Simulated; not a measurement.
Results of a calculation; reference values are marked as such.
All-electron atom: the mendelevium ion Md2+ in [Rn] 5f13 (the NIST ground configuration).

Level of theory: Dirac Kohn-Sham, PBE, spin-unpolarised, spherical densities, point nucleus; open shells fill j = l - 1/2 first (a radial shooting solver on a logarithmic mesh with Libxc functionals).

Energy parts (hartree):
total: -35857.3488
kinetic: 46885.3116
electron-nucleus: -95305.0576
Hartree: 13134.9007
exchange-correlation: -572.5035

Orbitals (lengths in bohr, moments of r in powers of bohr):
orbital	occ.	eigenvalue (hartree)	<r^4>	<r>	small-component weight
1s1/2	2	-5374.838	1.161e-07	0.01177	1.60e-01
2s1/2	2	-1041.624	0.00001496	0.04853	3.84e-02
2p1/2	2	-1006.578	8.313e-06	0.03875	3.86e-02
2p3/2	4	-779.8272	0.00001881	0.05031	3.11e-02
3s1/2	2	-270.7553	0.0005327	0.1271	1.34e-02
3p1/2	2	-254.9755	0.0004446	0.1188	1.33e-02
3p3/2	4	-201.4494	0.0008033	0.1395	1.11e-02
3d3/2	4	-177.7214	0.0004958	0.1196	1.10e-02
3d5/2	6	-167.5439	0.0005825	0.1255	1.05e-02
4s1/2	2	-72.88393	0.01034	0.2741	5.02e-03
4p1/2	2	-65.61317	0.01030	0.2712	4.91e-03
4p3/2	4	-51.01725	0.01736	0.3103	4.07e-03
4d3/2	4	-39.86054	0.01726	0.3037	3.85e-03
4d5/2	6	-37.29106	0.01977	0.3148	3.66e-03
4f5/2	6	-22.58880	0.01816	0.2971	3.31e-03
4f7/2	8	-21.87082	0.01936	0.3024	3.23e-03
5s1/2	2	-17.17574	0.1670	0.5560	1.76e-03
5p1/2	2	-14.17263	0.1927	0.5725	1.65e-03
5p3/2	4	-10.36329	0.3301	0.6548	1.32e-03
5d3/2	4	-6.05092	0.5052	0.7144	1.10e-03
5d5/2	6	-5.49150	0.5916	0.7424	1.03e-03
6s1/2	2	-2.81335	4.153	1.230	4.20e-04
6p1/2	2	-1.92489	6.778	1.372	3.34e-04
6p3/2	4	-1.34954	14.64	1.655	2.25e-04
5f5/2	6	-0.78072	4.315	1.061	5.53e-04
5f7/2	7	-0.70182	5.308	1.103	5.20e-04
7s1/2	0	-0.58660	183.9	3.180	6.02e-05
6d3/2	0	-0.49504	100.5	2.564	8.51e-05
6d5/2	0	-0.46541	123.8	2.711	7.47e-05
7p1/2	0	-0.42257	374.8	3.787	4.29e-05
7p3/2	0	-0.35571	651.6	4.360	3.50e-05

The highest occupied level is 5f7/2 at -19.097 eV. The density falls to 0.001 e/bohr^3 at r = 3.49 bohr.

The calculation behind this took 0.33 s of wall time on one thread (processor not recorded).
